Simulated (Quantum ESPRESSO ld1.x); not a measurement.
Np21+, configuration [Xe] 4f14 5d4.

Calculated with ld1.x of Quantum ESPRESSO 7.5: scalar-relativistic Kohn-Sham, relativistic LDA (MacDonald-Vosko exchange, VWN5 correlation), spin-unpolarised, spherical densities, point nucleus.

Energy parts (hartree):
part                      energy
total                 -28529.397
kinetic                33635.565
electron-nucleus      -71112.979
Hartree                 9330.588
exchange-correlation    -382.571

Orbitals (lengths in bohr, moments of r in powers of bohr; r(90%) holds 90 % of the orbital's charge):
orbital	occ.	eigenvalue (hartree)	<r>	r(90%)	<r^4>
1s	2	-4365.60	0.01348	0.0250	1.875e-07
2s	2	-834.446	0.05659	0.0884	0.00002553
2p	6	-694.452	0.05286	0.0865	0.00002345
3s	2	-224.402	0.1459	0.214	0.0008969
3p	6	-185.597	0.1503	0.225	0.001075
3d	10	-152.583	0.1366	0.211	0.0008266
4s	2	-69.9944	0.3148	0.450	0.01782
4p	6	-57.2578	0.3389	0.489	0.02467
4d	10	-44.6676	0.3501	0.517	0.03030
4f	14	-31.3633	0.3425	0.528	0.03246
5s	2	-27.8083	0.6314	0.884	0.2704
5p	6	-23.5351	0.6949	0.977	0.4005
5d	4	-18.9721	0.7666	1.09	0.6104

The highest occupied level is 5d at -516.26 eV. The density falls to 0.001 e/bohr^3 at r = 1.73 bohr. Summed over all electrons, <r^2> = 11.54 bohr^2, which gives a Langevin (diamagnetic) susceptibility term of -9.14 x 10^-6 cm^3/mol.

The calculation behind this took 1.2 s of wall time on one thread (processor not recorded).
